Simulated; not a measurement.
## Pulling the pair apart

The pair of HCN (SMILES C#N, atoms 1–3) and SiH₃Cl (SMILES [SiH3]Cl, atoms 4–8), both closed shells, in one local arrangement (a lower one may exist), relaxed at PBE0-D4/def2-TZVP:

C1  (-0.221, -0.251, -2.543)
N2  (-0.513, -1.105, -3.249)
H3  (0.050, 0.539, -1.872)
Si4  (0.108, 0.050, 1.614)
Cl5  (0.530, 1.705, 0.450)
H6  (1.324, -0.283, 2.387)
H7  (-0.262, -1.055, 0.702)
H8  (-1.015, 0.399, 2.510)
(Å)

SiH₃Cl is shifted rigidly along the line between the mean atom positions of the two fragments (negative: closer). Counterpoise interaction energies in kcal/mol. Basis: def2-TZVPPD; cores frozen in the correlated methods. B3LYP uses VWN-RPA correlation.

```tsv
shift (Å)	B3LYP-D4	r2SCAN-D4	MP2
-0.26	-1.79	-1.52	-1.42
-0.13	-2.12	-1.84	-1.81
0.00	-2.21	-1.94	-1.97
0.13	-2.15	-1.92	-1.97
0.32	-1.96	-1.77	-1.85
0.66	-1.48	-1.40	-1.48
1.32	-0.80	-0.82	-0.88
2.64	-0.27	-0.33	-0.35
```

At the largest shift the D4 term itself is slightly repulsive (B3LYP-D4 +0.5 meV): a quirk of that model, not of the functional.

Q: What does CCSD(T) give at these shifts? (To be estimated.)

A: By the calculation: -1.18, -1.63, -1.82, -1.86, -1.76, -1.43, -0.85, -0.34 kcal/mol. For zero shift, CCSD(T) at an estimated basis limit (MP2 extrapolated from triple and quadruple zeta, plus CCSD(T) − MP2 in triple zeta) gives -2.13 kcal/mol. These are counterpoise interaction energies, counted from the two frozen fragments.

The T1 diagnostic stays at or below 0.012.

For scale, one of the runs: CCSD(T)/def2-TZVPPD, 241 basis functions, launched by `dft run in.yaml --threads 4 --pin off --events-out ev --progress --plain --max-ram 9574MiB`. The run took 71 s on 4 CPU threads of an Arm Neoverse V2 (shared host), with 4.4 GiB of host memory at its peak.
